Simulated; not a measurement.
The numbers below are computed, except where a source is named.
Species: the iridium ion Ir2+. Configuration: [Kr] 4d10 4f14 5p6 5d7 5f2 (not the ground configuration).

Level of theory: scalar-relativistic Kohn-Sham, PBE, spin-polarised, spherical densities, point nucleus; open shells are filled with parallel spins first (spin-orbit coupling, left out, can overturn this in heavy ions) (a radial shooting solver on a logarithmic mesh with Libxc functionals).

Energy parts (hartree):
part                       energy
total                 -17817.8206
kinetic                19813.6257
electron-nucleus      -44112.5341
Hartree                 6825.5820
exchange-correlation    -344.4942

Orbitals (lengths in bohr, moments of r in powers of bohr; r(max) is where P^2 peaks):
\begin{tabular}{lrrr}
orbital & occ. & eigenvalue (hartree) & r(max) \\ \hline
1s up & 1 & -2799.653 & 0.01082 \\
1s down & 1 & -2799.653 & 0.01082 \\
2s up & 1 & -491.0163 & 0.06228 \\
2s down & 1 & -491.0073 & 0.06228 \\
2p up & 3 & -426.7139 & 0.05138 \\
2p down & 3 & -426.7066 & 0.05138 \\
3s up & 1 & -116.0087 & 0.1756 \\
3s down & 1 & -116.0051 & 0.1756 \\
3p up & 3 & -97.20996 & 0.1745 \\
3p down & 3 & -97.20586 & 0.1745 \\
3d up & 5 & -76.53787 & 0.1421 \\
3d down & 5 & -76.53109 & 0.1421 \\
4s up & 1 & -25.95040 & 0.3972 \\
4s down & 1 & -25.94118 & 0.3972 \\
4p up & 3 & -19.78501 & 0.4175 \\
4p down & 3 & -19.77643 & 0.4175 \\
4d up & 5 & -12.21594 & 0.4262 \\
4d down & 5 & -12.20598 & 0.4263 \\
4f up & 7 & -3.79406 & 0.3947 \\
4f down & 7 & -3.77869 & 0.3947 \\
5p up & 3 & -3.37266 & 0.9916 \\
5p down & 3 & -3.29054 & 0.9871 \\
5d up & 5 & -1.46807 & 1.224 \\
5d down & 2 & -1.37219 & 1.218 \\
5f up & 2 & -0.28882 & 3.596 \\
\end{tabular}

The highest occupied level is 5f up at -7.859 eV. The density falls to 0.001 e/bohr^3 at r = 5.14 bohr. Summed over all electrons, <r^2> = 74.07 bohr^2, which gives a Langevin (diamagnetic) susceptibility term of -58.7 x 10^-6 cm^3/mol. Spin moment in Bohr magnetons: 5.

Timing: the run behind this took 0.42 s of wall time on one thread (processor not recorded).
